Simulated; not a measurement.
Neutral neon, 10 electrons, occupied as [He] 2s2 2p5 3p1 (not the ground configuration).

Calculated with a radial shooting solver on a logarithmic mesh with Libxc functionals: Dirac Kohn-Sham, PBE, spin-unpolarised, spherical densities, finite nucleus; open shells fill j = l - 1/2 first; Fermi nuclear charge, rms radius 3.0055 fm.

Energy parts (hartree):
| part | energy |
|---|---|
| total | -128.29970 |
| kinetic | 128.32072 |
| electron-nucleus | -305.42354 |
| Hartree | 60.70668 |
| exchange-correlation | -11.90355 |

Orbitals (lengths in bohr, moments of r in powers of bohr; r(max) is where P^2 peaks):
orbital  occ.  eigenvalue (hartree)  r(max)  small-component weight
1s1/2       2             -31.15999  0.1026                1.23e-03
2s1/2       2              -1.84668  0.6720                1.49e-04
2p1/2       2              -0.99089  0.6028                1.29e-04
2p3/2       3              -0.98655  0.6041                1.29e-04
3p1/2       1              -0.05381   5.025                4.71e-06
3p3/2       0              -0.05373   5.031                4.70e-06

The highest occupied level is 3p1/2 at -1.464 eV. Summed over all electrons, <r^2> = 49.16 bohr^2, which gives a Langevin (diamagnetic) susceptibility term of -38.9 x 10^-6 cm^3/mol.

Run time: the calculation behind this needed 0.09 s (wall time) on one thread (processor not recorded).
